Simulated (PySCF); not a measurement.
Match each property card to its molecule.

Structures:
1. `C=CO[SiH](F)F`
2. `[SiH2]1C[C@H](F)CO1`
3. `N#CC1=CCCC1`
4. `C/C=C(/CF)OC`
5. `C[SiH2]P(C)C(F)=C(F)F`

Card P (geometry GFN2-xTB):
- Rotational constants A, B, C: 3.609, 1.943, 1.381 GHz
- Static isotropic polarisability (PBE0/def2-SVPD): 69.6 au
- Point group: C1
- Strongest line among the 6 lowest singlet transitions (TDDFT PBE0/def2-SVPD): S2 at 6.34 eV (195 nm, f = 0.205)
- Lowest singlet excitation (TDDFT PBE0/def2-SVPD): 6.03 eV (206 nm, f = 0.126)
- Dipole moment (PBE0/def2-SVPD): 1.03 D

Card Q (geometry PBE0-D3(BJ)/def2-SVP):
- Rotational constants A, B, C: 1.493, 0.773, 0.668 GHz
- Static isotropic polarisability (CAM-B3LYP/def2-SVPD): 106.6 au
- Lowest singlet excitation (TDDFT CAM-B3LYP/def2-SVPD): 5.64 eV (220 nm, f = 0.026)
- 13C chemical shifts (computed TMS as zero) by class (GIAO CAM-B3LYP/pcSseg-1): 172.7 (1 C), 137.5 (1 C), 6.0 (1 C), -9.0 (1 C) ppm
- Strongest line among the 10 lowest singlet transitions (TDDFT CAM-B3LYP/def2-SVPD): S4 at 6.73 eV (184 nm, f = 0.316)
- Isotropic shieldings of nuclei other than C and H, by class (GIAO CAM-B3LYP/pcSseg-1): 267 (1 F), 289 (1 F), 377 (1 F), 377 (1 Si), 441 (1 P) ppm

Card R (geometry GFN2-xTB):
- Rotational constants A, B, C: 7.295, 1.840, 1.518 GHz
- Static isotropic polarisability (PBE0/def2-SVPD): 72.4 au
- Lowest triplet excitation (Tamm–Dancoff) (TDA PBE0/def2-SVPD): 3.55 eV
- 13C chemical shifts (computed TMS as zero) by class (GIAO PBE0/pcSseg-1): 158.2 (1 C), 121.8 (1 C), 121.2 (1 C), 39.3 (1 C), 38.5 (1 C), 26.2 (1 C) ppm
- Isotropic shieldings of nuclei other than C and H, by class (GIAO PBE0/pcSseg-1): -54 (1 N) ppm
- Point group: C1

Card S (geometry GFN2-xTB):
- Rotational constants A, B, C: 5.862, 2.237, 1.736 GHz
- Static isotropic polarisability (PBE0/def2-SVPD): 61.9 au
- Dipole moment (PBE0/def2-SVPD): 1.29 D
- Isotropic shieldings of nuclei other than C and H, by class (GIAO PBE0/pcSseg-1): 318 (1 O), 388 (1 F), 349 (1 Si) ppm
- Strongest line among the 6 lowest singlet transitions (TDDFT PBE0/def2-SVPD): S2 at 7.37 eV (168 nm, f = 0.028)

Card T (geometry GFN2-xTB):
- Rotational constants A, B, C: 6.233, 1.636, 1.462 GHz
- Static isotropic polarisability (PBE0/def2-SVPD): 51.7 au
- HOMO energy (PBE0/def2-SVPD): -7.59 eV
- Dipole moment (PBE0/def2-SVPD): 1.50 D
- Strongest line among the 6 lowest singlet transitions (TDDFT PBE0/def2-SVPD): S2 at 7.09 eV (175 nm, f = 0.283)
- Isotropic shieldings of nuclei other than C and H, by class (GIAO PBE0/pcSseg-1): 201 (1 O), 321 (2 F), 423 (1 Si) ppm
- Lowest triplet excitation (Tamm–Dancoff) (TDA PBE0/def2-SVPD): 4.34 eV

All species are isolated and taken at one optimised geometry, non-relativistic unless stated; the electronic structure was computed with PySCF and density fitting. NMR classes are plain means over equivalent atoms (diastereotopic ones count apart unless rotation or inversion swaps them), as if these changed places fast.

**Question.** Which card belongs to which structure?

**Answer.** P = 4, Q = 5, R = 3, S = 2, T = 1. What ties each card to its structure:
- 1 (card T), C2H4F2OSi, monoisotopic mass 110.0 u, 6 heavy atoms: an asymmetric top with C = 1.462 GHz; polarisability 51.7 au for 56 electrons; dipole 1.50 D.
- 2 (card S), C3H7FOSi, monoisotopic mass 106.0 u, 6 heavy atoms: an asymmetric top with C = 1.736 GHz, the highest such constant on the cards; polarisability 61.9 au for 56 electrons; dipole 1.29 D.
- 3 (card R), C6H7N, monoisotopic mass 93.1 u, 7 heavy atoms: 6 C in 6 classes; the least shielded carbon (158.2 ppm) is an alkene CH carbon; an asymmetric top with C = 1.518 GHz; polarisability 72.4 au for 50 electrons.
- 4 (card P), C5H9FO, monoisotopic mass 104.1 u, 7 heavy atoms: an asymmetric top with C = 1.381 GHz; polarisability 69.6 au for 56 electrons; dipole 1.03 D.
- 5 (card Q), C4H8F3PSi, monoisotopic mass 172.0 u, 9 heavy atoms: 4 C in 4 classes; the least shielded carbon (172.7 ppm) is a =CF2 carbon; an asymmetric top with C = 0.668 GHz, the lowest such constant on the cards; polarisability 106.6 au for 88 electrons.

Wall time of the runs: PBE0/pcSseg-1 NMR shielding (3 runs, 10 to 14 atoms), 7.8 to 22 s each; TDDFT PBE0/def2-SVPD (4 runs, 10 to 16 atoms), 12 to 70 s each; CAM-B3LYP/pcSseg-1 NMR shielding (17 atoms), 55 s; TDDFT CAM-B3LYP/def2-SVPD (17 atoms), 3.4 min; PBE0-D3(BJ)/def2-SVP geometry optimisation (17 atoms), 4.3 min. They ran on one thread of Arm Neoverse V2 or Intel Xeon 6975P-C (where recorded). Each time covers all that its run computed. Some hosts were shared with other jobs.
